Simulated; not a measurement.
Frontier orbitals of CH₆InNSi.

| atom | x (Å) | y (Å) | z (Å) |
| --- | --- | --- | --- |
| Si1 | -0.693 | 0.308 | -1.033 |
| C2 | -0.032 | 0.478 | 0.715 |
| N3 | 0.797 | -0.681 | 0.986 |
| In4 | 1.969 | -1.915 | -0.252 |
| H5 | -1.239 | 1.570 | -1.604 |
| H6 | -1.727 | -0.758 | -1.109 |
| H7 | 0.451 | -0.132 | -1.898 |
| H8 | -0.899 | 0.541 | 1.390 |
| H9 | 0.875 | -0.849 | 1.984 |
| H10 | 0.497 | 1.439 | 0.822 |

Charge 0, multiplicity 1. Correlated methods include outer-core shells of In, which these sets cover unevenly. In takes the def2 core potential. The bonds changed during the relaxation, so this is another structure than the one it started from. The structure was optimised at the PBE0-D4/def2-TZVP level. Basis def2-TZVPP.

```tsv
functional	HOMO (eV)	LUMO (eV)	gap (eV)
PBE	-4.84	-1.97	2.87
BLYP	-4.71	-1.90	2.81
PBE0	-6.01	-1.31	4.70
ωB97M-V	-8.28	0.16	8.44
```

From PBE to PBE0 the HOMO moves by −1.17 eV and the LUMO by +0.67 eV, and with ωB97M-V by −3.44 and +2.14 eV, so the gap grows from 2.87 to 8.45 eV with exact exchange. A positive LUMO is unbound and depends on the basis.

Wall-clock times of runs on this molecule (10 atoms): PBE0-D4/def2-TZVPP single point, 3.2 s; B97M-V/def2-TZVPP single point, 11 s; PBE0-D4/def2-TZVP relaxation, 97 s; PBE0-D4/def2-TZVP vibrational analysis, 2.5 min. They ran on 4 threads of Arm Neoverse V1. The hosts were shared, so the times are rough. The program was a development build.
